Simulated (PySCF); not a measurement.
The vertical singlet excitations below were computed for one of the candidates. Computed with TDDFT PBE0/def2-SVPD, vertical, gas phase, core orbitals frozen in the response in PySCF 2.14.0, density-fitted response routines. Geometries: GFN2-xTB, one conformer each.

```csv
state,E (eV),λ (nm),f
S1,4.42,280.6,0.0003
S2,5.17,239.9,0.027
S3,5.83,212.5,0.448
S4,6.62,187.2,0.040
S5,6.75,183.7,0.062
S6,6.97,177.9,0.0091
S7,7.04,176.2,0.054
S8,7.12,174.2,0.015
```

Orbital energies (eV): HOMO-3 -9.27, HOMO-2 -7.61, HOMO-1 -7.25, HOMO -7.11, LUMO -1.18, LUMO+1 0.51, LUMO+2 0.88.

Question: Which structure fits? All have the formula C7H11N.
A. `C[C@@H]1CC[C@@H](C#N)C1`
B. `C(/C(C)(C)C)=C/C#N`
C. `C#C[C@H]1CCN(C)C1`
D. `C1(=N/[H])/CC[C@H](C=C)C1`
E. `C=CCC(/C=N/C)=C`

Answer: E. Its S1, at 4.42 eV, is the lowest among the candidates; the nearest of the others has S1 at 5.11 eV. S1 is HOMO-1→LUMO (68%), HOMO→LUMO (17%), HOMO-2→LUMO (12%). Löwdin shares by element: HOMO carbon 66% or more (atoms not listed hold the other 34%); LUMO carbon 57% or more, nitrogen 23% (atoms not listed hold the other 20%). At the same level the other candidates give, for their lowest levels:
- `[H]/N=C1\CC[C@H](C=C)C1`: 5.11 eV (f 0.002); 6.48 eV (f 0.033); 6.65 eV (f 0.002); 6.88 eV (f 0.017); 7.17 eV (f 0.051); T1 4.38 eV; HOMO -7.09, LUMO -0.10 eV
- `CC(C)(C)/C=C\C#N`: 5.96 eV (f 0.291); 6.08 eV (f 0.000); 6.65 eV (f 0.001); 6.77 eV (f 0.006); 7.14 eV (f 0.019); T1 3.59 eV; HOMO -7.95, LUMO -1.50 eV
- `C#C[C@H]1CCN(C)C1`: 5.88 eV (f 0.011); 6.37 eV (f 0.019); 6.62 eV (f 0.014); 6.70 eV (f 0.004); 6.77 eV (f 0.009); T1 5.44 eV; HOMO -6.35, LUMO 0.65 eV
- `C[C@@H]1CC[C@@H](C#N)C1`: 7.74 eV (f 0.002); 8.05 eV (f 0.004); 8.12 eV (f 0.011); 8.49 eV (f 0.018); 8.52 eV (f 0.010); T1 6.45 eV; HOMO -9.01, LUMO 0.31 eV

The values belong to the conformer `[CH2:1]=[CH:2][CH2:3][C:4](=[CH2:5])/[CH:6]=[N:7]/[CH3:8]`: C1–C2–C3–C4 116°, C2–C3–C4–C5 -98°, C3–C4–C6–N7 4°.
Triplets come from the Tamm–Dancoff approximation.

Cost: 5 timed runs behind this (TDDFT PBE0/def2-SVPD; inputs of 19 atoms) took 41 s to 2.2 min of wall time each (median 1.7 min), on one thread of various Arm Neoverse and Intel Xeon processors (where recorded). Some hosts were shared, so the times are rough.
